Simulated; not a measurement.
Results of a calculation; reference values are marked as such.
Dispersion coefficients C6 (hartree bohr^6) between ground-configuration atoms and ions, from the Casimir-Polder integral (3/pi) of alpha_A(iw) alpha_B(iw). Level of theory: scalar-relativistic Kohn-Sham, LDA (Slater exchange, Perdew-Wang correlation), spin-polarised, spherical densities, finite nucleus; open shells are filled with parallel spins first (spin-orbit coupling, left out, can overturn this in heavy ions); Fermi nuclear charge, rms radius of each element as measured or else 0.836 A^(1/3) + 0.57 fm (a radial shooting solver on a logarithmic mesh with Libxc functionals). Response by self-consistent Sternheimer equations with the Hartree and adiabatic LDA kernel, the relativistic mass of each level held fixed and spin-orbit coupling left out. For heavy and open-shell atoms this level of theory can miss by tens of per cent.

C6     As2+   Tb3+    Md+     Sm   Ce3+
As2+  42.89
Tb3+  33.93  30.63
Md+   119.7  89.71  363.4
Sm    274.9  182.5  934.4   2768
Ce3+  43.08  37.66  114.7  239.8  46.74

Static polarisabilities (bohr^3): As2+ ([Ar] 3d10 4s2 4p1) 9.827, Tb3+ ([Xe] 4f8) 5.607, Md+ ([Rn] 5f13 7s1) 43.35, Sm ([Xe] 4f6 6s2) 174.4, Ce3+ ([Xe] 4f1) 7.601. The combination rule 2 Ca Cb / ((alpha_b/alpha_a) Ca + (alpha_a/alpha_b) Cb) gives 114.8 for As2+-Md+, against 119.7 from the integral.

Timing: 5 timed runs behind this took 2.6 to 7 s of wall time each (median 3.1 s), on one thread (processor not recorded).
